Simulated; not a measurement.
## A relaxation, step by step

C$_{3}$H$_{19}$AlSi$_{4}$, singlet, PBE0-D4/def2-TZVP. Settings:

```yaml
hamiltonian: {xc: pbe0, dispersion: d4}
relax: {f_tol: 0.005, max_steps: 200}
```

Start, a step off a saddle point along its unstable mode:

Al1  (-1.089, -0.324, -0.903)
C2  (0.303, 0.370, -2.491)
C3  (-2.490, 1.020, -0.795)
C4  (-1.202, -2.259, -1.052)
H5  (0.459, 0.313, -1.334)
Si6  (0.754, 0.190, 0.815)
Si7  (1.939, 2.205, 0.940)
Si8  (-0.785, 0.222, 2.538)
Si9  (2.217, -1.596, 1.133)
H10  (-0.486, 0.080, -3.209)
H11  (0.447, 1.429, -2.652)
H12  (1.169, -0.206, -2.795)
H13  (-2.080, 2.026, -0.663)
H14  (-3.107, 0.808, 0.084)
H15  (-3.155, 1.037, -1.662)
H16  (-1.864, -2.600, -1.851)
H17  (-1.601, -2.646, -0.108)
H18  (-0.223, -2.725, -1.200)
H19  (1.025, 3.353, 0.681)
H20  (2.557, 2.401, 2.282)
H21  (3.035, 2.263, -0.074)
H22  (-1.763, -0.894, 2.353)
H23  (-1.550, 1.501, 2.509)
H24  (-0.149, 0.071, 3.870)
H25  (3.102, -1.395, 2.313)
H26  (3.092, -1.791, -0.063)
H27  (1.443, -2.853, 1.336)
(Å)

```
               step  energy less the last (meV)  largest force component (eV/Å)
                  1                      1009.3                           1.141
                  6                        44.3                           0.161
                 11                        13.1                           0.088
                 16                         7.9                           0.036
                 21                         6.5                           0.040
                 26                         4.9                           0.070
                 31                         3.1                           0.025
                 36                         2.3                           0.036
                 41                         2.0                           0.007
46 (rejected trial)                         1.8                           0.016
                 51                         1.6                           0.044
56 (rejected trial)                         7.2                           0.186
                 61                         1.1                           0.016
                 66                         0.7                           0.017
71 (rejected trial)                         0.7                           0.031
                 76                         0.1                           0.016
                 81                         0.0                           0.008
                 82                         0.0                           0.004
```

Step 6, positions (Å) and forces (eV/Å):

| atom | x | y | z | Fx | Fy | Fz |
| --- | --- | --- | --- | --- | --- | --- |
| Al1 | -1.033 | -0.330 | -0.573 | 0.008 | -0.016 | 0.074 |
| C2 | 0.441 | 0.434 | -2.997 | 0.161 | 0.042 | 0.115 |
| C3 | -2.428 | 1.015 | -0.855 | -0.004 | -0.018 | -0.036 |
| C4 | -1.213 | -2.199 | -1.135 | -0.054 | 0.006 | -0.006 |
| H5 | 0.830 | 0.421 | -1.966 | -0.121 | -0.034 | -0.091 |
| Si6 | 0.653 | 0.133 | 1.159 | -0.050 | -0.025 | -0.042 |
| Si7 | 1.804 | 2.154 | 1.023 | 0.049 | 0.065 | -0.022 |
| Si8 | -0.742 | 0.197 | 3.034 | 0.013 | -0.010 | -0.018 |
| Si9 | 2.175 | -1.622 | 1.349 | 0.020 | -0.033 | -0.008 |
| H10 | -0.546 | -0.023 | -3.093 | 0.012 | -0.011 | 0.038 |
| H11 | 0.388 | 1.473 | -3.317 | -0.011 | -0.019 | -0.028 |
| H12 | 1.148 | -0.124 | -3.610 | -0.057 | 0.023 | -0.006 |
| H13 | -2.044 | 2.039 | -0.857 | 0.016 | -0.019 | -0.001 |
| H14 | -3.154 | 0.954 | -0.033 | 0.052 | -0.011 | -0.032 |
| H15 | -2.985 | 0.855 | -1.784 | 0.011 | 0.009 | 0.020 |
| H16 | -1.889 | -2.322 | -1.987 | 0.021 | -0.001 | 0.021 |
| H17 | -1.632 | -2.782 | -0.304 | 0.026 | 0.046 | -0.043 |
| H18 | -0.256 | -2.664 | -1.388 | 0.008 | 0.025 | 0.003 |
| H19 | 0.865 | 3.279 | 0.754 | -0.018 | -0.010 | 0.010 |
| H20 | 2.557 | 2.470 | 2.270 | -0.030 | -0.030 | -0.016 |
| H21 | 2.790 | 2.116 | -0.097 | -0.031 | -0.022 | 0.010 |
| H22 | -1.719 | -0.928 | 2.943 | 0.012 | 0.011 | 0.031 |
| H23 | -1.524 | 1.465 | 3.014 | -0.003 | -0.001 | 0.015 |
| H24 | -0.042 | 0.094 | 4.343 | 0.015 | -0.001 | -0.003 |
| H25 | 3.137 | -1.462 | 2.475 | -0.028 | 0.022 | 0.006 |
| H26 | 2.971 | -1.735 | 0.093 | -0.012 | 0.008 | 0.002 |
| H27 | 1.450 | -2.910 | 1.538 | -0.005 | 0.002 | 0.009 |

Last step (82):

Al1  (-1.210, -0.223, -0.587)
C2  (0.795, 0.032, -2.748)
C3  (-2.164, 1.319, -1.318)
C4  (-1.733, -2.068, -0.980)
H5  (0.856, 0.700, -1.885)
Si6  (0.443, 0.134, 1.191)
Si7  (1.331, 2.290, 1.127)
Si8  (-0.488, -0.181, 3.308)
Si9  (2.211, -1.378, 1.002)
H10  (0.209, -0.869, -2.535)
H11  (0.343, 0.563, -3.583)
H12  (1.807, -0.286, -2.997)
H13  (-1.554, 2.225, -1.331)
H14  (-3.041, 1.536, -0.696)
H15  (-2.529, 1.136, -2.333)
H16  (-2.185, -2.178, -1.970)
H17  (-2.481, -2.393, -0.247)
H18  (-0.897, -2.768, -0.902)
H19  (0.264, 3.300, 1.372)
H20  (2.405, 2.492, 2.139)
H21  (1.914, 2.565, -0.218)
H22  (-1.029, -1.563, 3.435)
H23  (-1.611, 0.773, 3.531)
H24  (0.515, 0.025, 4.389)
H25  (3.220, -1.202, 2.082)
H26  (2.905, -1.204, -0.306)
H27  (1.704, -2.777, 1.063)
(Å)

Hardware: 4 CPU threads of an AMD EPYC 7R13 and a share of one NVIDIA H100, shared host. Wall time 3.6 min; peak host memory 1.2 GiB.
